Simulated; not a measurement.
The gradient vanishes at this geometry of Ge2Si2 (point group C2v).

```xyz
4

Si    -0.0138     0.0239     1.5255
Ge     1.5124     0.0215    -0.5215
Si    -0.7237     1.2535    -0.4826
Ge    -0.7748    -1.2990    -0.5215
```
Charge 0, spin multiplicity 1.

Q: Is this stationary point a minimum or a saddle point for PBE0-D3(BJ)/def2-TZVP, restricted? Give the evidence from the Hessian.

A: Minimum. Harmonic wavenumbers (cm⁻¹): 161, 175, 237, 247, 297, 396. The finite-difference Hessian keeps the D3 coordination weights fixed. Another start of this set ends 52.7 kcal/mol lower at this level (planar, 5 bonds (2 Ge with 2 neighbours, 2 Si with 3 neighbours); D2h). The multiplicity was held at 1; other spin states were not compared, and one may lie lower.
